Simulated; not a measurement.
Results of a calculation; reference values are marked as such.
Isoelectronic series with 40 electrons, each ion in its NIST ground configuration. Code: a radial shooting solver on a logarithmic mesh with Libxc functionals. Model: Dirac Kohn-Sham, PBE, spin-unpolarised, spherical densities, finite nucleus; open shells fill j = l - 1/2 first; Fermi nuclear charge, rms radius of each element as measured or else 0.836 A^(1/3) + 0.57 fm. Total energies (hartree) and orbital eigenvalues (eV) (* marks an orbital that is empty in some or all of the ions):

| ion | configuration | E (hartree) | 4d5/2* | 4d3/2 | 4p3/2 | 4p1/2 | 4s1/2 |
|---|---|---|---|---|---|---|---|
| Zr | [Kr] 4d2 5s2 | -3598.91980 | -3.5126 | -3.6409 | -31.8252 | -33.5976 | -54.4130 |
| Tc3+ | [Kr] 4d4 | -4284.33658 | -34.9129 | -35.2592 | -74.2719 | -77.2830 | -103.4806 |
| Pd6+ | [Kr] 4d4 | -5037.28044 | -91.3429 | -92.0725 | -143.1472 | -148.0980 | -180.3830 |
| In9+ | [Kr] 4d4 | -5858.24483 | -165.7864 | -167.0676 | -229.9388 | -237.5982 | -276.2069 |
| Te12+ | [Kr] 4d4 | -6748.19043 | -257.0160 | -259.0571 | -333.5621 | -344.8580 | -389.9618 |
| Cs15+ | [Kr] 4d4 | -7708.2942 | -364.4951 | -367.5481 | -453.5952 | -469.6436 | -521.3990 |
| Ce18+ | [Kr] 4d4 | -8739.8958 | -487.9356 | -492.3001 | -589.8458 | -611.9781 | -670.5422 |
| Pm21+ | [Kr] 4d4 | -9844.5130 | -627.1672 | -633.1952 | -742.2304 | -772.0230 | -837.5601 |
| Gd24+ | [Kr] 4d4 | -11023.8178 | -782.0850 | -790.1851 | -910.7272 | -950.0339 | -1022.716 |
| Ho27+ | [Kr] 4d4 | -12279.7818 | -952.6235 | -963.2657 | -1095.353 | -1146.342 | -1226.361 |
| Yb30+ | [Kr] 4d4 | -13614.4656 | -1138.744 | -1152.464 | -1296.153 | -1361.349 | -1448.902 |
| Ta33+ | [Kr] 4d4 | -15030.3053 | -1340.424 | -1357.830 | -1513.192 | -1595.522 | -1690.831 |
| Os36+ | [Kr] 4d4 | -16529.9095 | -1557.656 | -1579.432 | -1746.552 | -1849.403 | -1952.699 |
| Au39+ | [Kr] 4d4 | -18116.3125 | -1790.441 | -1817.352 | -1996.328 | -2123.609 | -2235.147 |
| Pb42+ | [Kr] 4d4 | -19792.7719 | -2038.789 | -2071.687 | -2262.628 | -2418.847 | -2538.883 |
| At45+ | [Kr] 4d4 | -21563.1521 | -2302.713 | -2342.545 | -2545.570 | -2735.919 | -2864.734 |
| Ra48+ | [Kr] 4d4 | -23431.2554 | -2582.236 | -2630.046 | -2845.284 | -3075.741 | -3213.565 |
| Pa51+ | [Kr] 4d4 | -25402.9139 | -2877.374 | -2934.313 | -3161.903 | -3439.370 | -3586.554 |
| Pu54+ | [Kr] 4d4 | -27482.0808 | -3188.162 | -3255.491 | -3495.581 | -3828.001 | -3984.680 |
| Bk57+ | [Kr] 4d4 | -29677.5643 | -3514.614 | -3593.711 | -3846.457 | -4243.061 | -4409.654 |
| Fm60+ | [Kr] 4d4 | -31994.3228 | -3856.771 | -3949.142 | -4214.708 | -4686.149 | -4862.698 |

Timing: 21 timed runs behind this took 0.08 to 0.1 s of wall time each (median 0.09 s), on one thread (processor not recorded).
